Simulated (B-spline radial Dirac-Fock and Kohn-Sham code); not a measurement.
# X-ray lines that fill the L1 vacancy in Db⁺

System: Db⁺ in the configuration [Rn] 5f14 6d2 7s2 (predicted ground configuration).

Method: independent-particle radiative and Coulomb Auger rates from relativistic LDA hole-state orbitals, with Dirac-Fock energies. Computed with a radial finite-basis atomic code.

```
 line  multipole  energy (eV)  width (meV)  share (%)
L1-L3         E1       8494.3          584       11.8
L1-M2         E1      23897.7         1840       37.1
L1-M3         E1      25691.3         1020       20.7
L1-M4         E2      26404.6          112       2.27
L1-M5         E2      26731.5          165       3.33
L1-N2         E1      29750.6          514       10.4
L1-N3         E1      30251.9          361       7.28
L1-N4         E2      30595.2         21.3      0.429
L1-N5         E2      30681.4         34.4      0.694
L1-N6         E3      31134.4        0.580     0.0117
L1-N7         E3      31158.3        0.692     0.0140
L1-O2         E1      31407.2          142       2.86
L1-O3         E1      31540.1          103       2.07
L1-O4         E2      31680.5         4.60     0.0927
L1-O5         E2      31700.2         7.52      0.152
L1-P2         E1      31830.3         26.6      0.536
L1-P3         E1      31854.1         17.0      0.343
```

The listed lines hold 100.0 % of the radiative rate. The radiative width is 4.96 eV in the length form and 5.01 eV in the velocity form; the two differ because the transition energies are not eigenvalue differences of the potential that gave the orbitals.
